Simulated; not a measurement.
Results of a calculation; reference values are marked as such.
Question: Ionisation of Hs, [Rn] 5f14 6d6 7s2, to Hs+, [Rn] 5f14 6d5 7s2, under several functionals. Scalar-relativistic Kohn-Sham, spin-unpolarised, spherical densities, finite nucleus; a radial shooting solver on a logarithmic mesh with Libxc functionals. The NIST Atomic Spectra Database gives 7.6 eV (semi-empirical). Rank these functionals by the error of their Delta-SCF ionisation energy: BP86; LDA (Slater exchange, Perdew-Zunger correlation); AM05; LDA (Slater exchange, Perdew-Wang correlation); exchange-only LDA; exchange-only PBE; SOGGA; PBEsol; PW91; HCTH/407; B86b exchange with PBE correlation; revPBE.

Answer: From best to worst: exchange-only LDA 8.516 eV (+0.916); exchange-only PBE 8.553 eV (+0.953); revPBE 9.465 eV (+1.865); SOGGA 9.477 eV (+1.877); AM05 9.539 eV (+1.939); B86b exchange with PBE correlation 9.542 eV (+1.942); PBEsol 9.575 eV (+1.975); PW91 9.591 eV (+1.991); BP86 9.666 eV (+2.066); HCTH/407 9.748 eV (+2.148); LDA (Slater exchange, Perdew-Wang correlation) 9.773 eV (+2.173); LDA (Slater exchange, Perdew-Zunger correlation) 9.775 eV (+2.175). Spin polarisation and multiplet splitting are left out, so open shells lie too high by an amount that depends on their filling. Spin-orbit splitting is averaged out at the scalar-relativistic level.

Beside tabulated values, note that spin-unpolarised runs miss the spin-polarisation part of the exchange energy of open shells, and scalar-relativistic runs lack spin-orbit coupling.

Cost: 24 timed runs behind this needed 0.22 to 0.35 s of wall time each (median 0.31 s), on one thread (processor not recorded).
